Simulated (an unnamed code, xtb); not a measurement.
Ranking isomers of C4H8BFS

5 gas-phase structures of C4H8BFS, from a drawn sample of its isomers (lower ones may exist). Each was relaxed with GFN2-xTB; where two conformers were screened, the lower at r2SCAN-D4/def2-SVP//GFN2-xTB is listed:

A. `C=C(C)B(F)SC`, a singlet
B. `BS[C@@H]1CC[C@@H]1F`, a singlet
C. `F[C@@H]1CCCBS1`, a singlet
D. `BS[C@@H]1CC[C@H]1F`, a singlet
E. `FB[C@@H]1CCSC1`, a singlet

Question: Make a reasoned guess at their ranking by r2SCAN-D4/def2-SVP//GFN2-xTB single-point energy.

Answer: Calculated order at r2SCAN-D4/def2-SVP//GFN2-xTB: A (0.0), E (16.5), C (33.5), D (62.4), B (62.9) kcal/mol. Less than 1 kcal/mol parts D and B, so the order within that pair means little.

Energies above the lowest of each column, in kcal/mol; the last columns are at r2SCAN-D4/def2-SVP geometries and were run for some of them only (a dash: not run or not comparable):

| structure | GFN2-xTB | HF/STO-3G | r2SCAN-D4/def2-SVP//GFN2-xTB | r2SCAN-D4/def2-SVP | CCSD(T)/def2-SVP + ΔMP2/def2-TZVPP |
| --- | --- | --- | --- | --- | --- |
| A | 10.0 | 13.6 | 0.0 | 0.0 | 0.0 |
| E | 0.0 | 0.0 | 16.5 | 16.3 | 14.5 |
| C | 16.3 | 17.9 | 33.5 | 29.0 | 31.3 |
| D | 23.7 | 47.1 | 62.4 | – | – |
| B | 26.0 | 47.2 | 62.9 | – | – |

CCSD(T)/def2-SVP + ΔMP2/def2-TZVPP puts A lowest of those it was run on; GFN2-xTB picks E, HF/STO-3G picks E. Flexible structures stand in one conformer each, not always the lowest. Frequencies (GFN2-xTB) were run for A, C, E alone. ΔMP2 is the change of the MP2 energy from the smaller to the larger basis.

Over these structures GFN2-xTB departs from r2SCAN-D4/def2-SVP//GFN2-xTB by 14.4 kcal/mol on average once a common shift is removed. The r2SCAN-D4/def2-SVP//GFN2-xTB energy: about 2 s on a shared host (unnamed code, xtb 6.7.1).

Hardware for the timed runs behind this: 4 threads of Arm Neoverse V1. The machines were shared with other jobs. The unnamed code was a development build.
